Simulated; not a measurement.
HFSSi, SMILES `F[Si]S` (charge 0, multiplicity 3), the triplet state of a silylene whose ground state is a singlet.

Z-matrix (Å, degrees):
```
Si
F 1 1.6080
S 1 2.1026 2 120.32
H 3 1.3514 1 99.53 2 -89.27
```
Charge 0, spin multiplicity 3.

Question: Give the CASSCF energy and the corrected energy for frozen-core fic-MRCISD+Q@CASSCF(2e,2o)/cc-pVTZ // PBE0-D3(BJ)/def2-TZVP run with an electronic-structure code.

Answer: 
```
Item                            Value
-----------------------  ------------
natural occupations        1.00, 1.00
CASSCF energy            -786.5560 Ha
corrected energy         -787.0847 Ha
weight of the reference         0.885
```
